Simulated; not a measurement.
Basis sets compared for closo-2,5-C2B7 (C₂H₉B₇). Charge 0, multiplicity 1. Geometry r2SCAN-D4/def2-SVP. The program on 4 threads of Intel Xeon Platinum 8375C on a shared host; times are rough, and most runs start from earlier orbitals.

```xyz
18

B     0.895   -0.802    0.827
B     0.506   -1.326   -0.762
B    -1.531    0.485   -0.120
B     1.318    0.179   -0.599
B     1.084    0.889    0.932
B    -0.531    0.466    1.276
B    -0.108    1.447   -0.150
C    -0.458   -0.092   -1.192
C    -0.835   -0.967    0.081
H     1.364   -1.637    1.547
H    -0.866   -0.192   -2.202
H     0.669   -2.322   -1.399
H    -2.691    0.666   -0.339
H     2.226    0.362   -1.359
H     1.855    1.521    1.594
H    -1.103    0.558    2.325
H    -1.553   -1.790    0.122
H    -0.242    2.557   -0.582
```

Another isomer (singlet) lies 2.33 eV lower at PBE0-D4/def2-TZVP; other spin states weren't run for this one.

Binding counts from free atoms (B doublet, C triplet, H doublet) in the same basis, without a counterpoise term.

| level | functions | energy (Eh) | HOMO (eV) | LUMO (eV) | binding per atom (eV) | wall time |
| --- | --- | --- | --- | --- | --- | --- |
| PBE-D4/def2-SVP | 171 | -255.0294 | -6.46 | -2.53 | 4.49 | 3.1 s |
| PBE0-D4/def2-SVP | 171 | -255.0953 | -7.50 | -1.65 | 4.45 | 3.9 s |

Task: Estimate the rows for PBE-D4/def2-TZVP (with forces), PBE0-D4/def2-TZVP.

Result: 
| level | functions | energy (Eh) | HOMO (eV) | LUMO (eV) | binding per atom (eV) | wall time |
| --- | --- | --- | --- | --- | --- | --- |
| PBE-D4/def2-TZVP (with forces) | 333 | -255.2870 | -6.48 | -2.57 | 4.43 | 8 s |
| PBE0-D4/def2-TZVP | 333 | -255.3472 | -7.48 | -1.67 | 4.38 | 14 s |
